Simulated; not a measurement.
Breaking the B1–Cl2 bond in BCl (multiplicity 1 held). Energies count from the point at 1.722 Å.


R- and RO- levels are restricted; in cc, def2 and unpolarised 6-31G sets they are followed outwards from rest. Unrestricted levels (U-) break spin symmetry where that is lower. Levels need not reach the same state.

Frozen-core correlation.

Run with an electronic-structure code. Each number belongs to the level named beside it.

Problem. One of these levels gives 6.200 eV for the energy at R = 6.886 Å. Which?
(A) R-CCSD(T)/cc-pV(D+d)Z
(B) R-HF/cc-pV(D+d)Z
(C) R-MP2/cc-pV(D+d)Z
(D) U-MP2/cc-pV(D+d)Z

Solution. C, R-MP2/cc-pV(D+d)Z. The others give 7.387 (R-HF/cc-pV(D+d)Z), 4.974 (U-MP2/cc-pV(D+d)Z), -1.577 (R-CCSD(T)/cc-pV(D+d)Z). The negative value is a failure of restricted coupled cluster, whose curve turns over as the bond is stretched this far, and is not the bond's true energy.

Doubts at one or more of the structures used: a restricted determinant that unrestricted orbitals would lower (R-HF/cc-pV(D+d)Z, R-MP2/cc-pV(D+d)Z, R-CCSD(T)/cc-pV(D+d)Z); a spin-contaminated determinant (U-MP2/cc-pV(D+d)Z); other coupled-cluster roots lie near (R-CCSD(T)/cc-pV(D+d)Z); T1 above 0.05 (R-CCSD(T)/cc-pV(D+d)Z).
